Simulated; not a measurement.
Consider the cleavage of the B–B bond: `CBBO` + `N#CO` → `N#COBO` + `BC`.

Isolated molecules relaxed with PBE0-D4/def2-TZVP; ΔE leaves out vibrations. CCSD(T)/CBS adds triple-zeta CCSD(T) − MP2 to the extrapolated MP2 energy (def2 sets, frozen cores). This one scheme is used for every species. One conformer a species, not always the lowest.

`CBBO`:

```xyz
10

C     1.491    0.032   -0.017
B     0.061    0.622    0.192
B    -1.329   -0.295    0.420
O    -2.185   -0.783   -0.518
H     2.281    0.607    0.474
H     1.614   -1.029    0.205
H     1.681    0.157   -1.096
H    -0.027    1.825    0.208
H    -1.642   -0.577    1.554
H    -1.946   -0.559   -1.421
```

`N#CO`:

```xyz
4

N     0.993   -1.179   -0.485
C     0.324   -0.271   -0.248
O    -0.402    0.775   -0.040
H    -0.915    0.676    0.773
```

`N#COBO`:

Cartesian coordinates in Å:
```
N 1.366 -1.759 -1.780
C 0.942 -1.256 -0.833
O 0.497 -0.739 0.254
B -0.303 0.407 0.244
O -0.683 0.817 1.458
H -0.587 0.926 -0.790
H -1.232 1.604 1.447
```

`BC`:

Z-matrix (Å, degrees):
```
C
B 1 1.548
H 1 1.091 2 115.2
H 1 1.105 2 103.3 3 -114.8
H 1 1.091 2 115.2 3 130.4
H 2 1.199 1 120.9 3 -157.0
H 2 1.199 1 120.9 3 26.7
```

| species | CCSD(T)/CBS(def2) energy (Eh) |
| --- | --- |
| `CBBO` | -166.44324 |
| `N#CO` | -168.48100 |
| `N#COBO` | -269.15112 |
| `BC` | -65.83255 |

(1) Work out ΔE.

(2) What do rigid-rotor, harmonic-oscillator terms from PBE0-D4/def2-TZVP frequencies (298.15 K, 1 bar) make of the CCSD(T)/CBS value? (Best estimate.)

Largest T1 diagnostic among the species: 0.015.

Results:

(1) ΔE = (-269.15112) + (-65.83255) − (-166.44324) − (-168.48100) = -0.05943 Eh = -156.0 kJ/mol.

(2) The calculation gave: ΔZPE = -1.5 kJ/mol, ΔH = -158.6 kJ/mol, ΔS = -9 J/(mol·K), ΔG = -155.9 kJ/mol.

From BLYP to BHLYP (50 % exact exchange), in def2-TZVPP and without D4, ΔE moves by −13.7 kJ/mol. In def2-TZVPP, CCSD(T) changes the Hartree–Fock value by +18.8 kJ/mol (the triples alone add +1.4 kJ/mol) and MP2 changes it by +12.6 kJ/mol.

Wall times of runs on species here (4 to 10 atoms): PBE0-D4/def2-TZVPP single point (4 runs), 1.3 to 2.6 s each; PBE0-D4/def2-TZVP relaxation (4 runs), 12 to 25 s each; CCSD(T)/def2-TZVPP single point (4 runs), 6.6 to 70 s each; PBE0-D4/def2-TZVP vibrational analysis (4 runs), 22 to 98 s each. They ran on 2 threads of various AMD EPYC and Arm Neoverse processors (where recorded). Some hosts were shared, so the times are rough. The program was a development build.
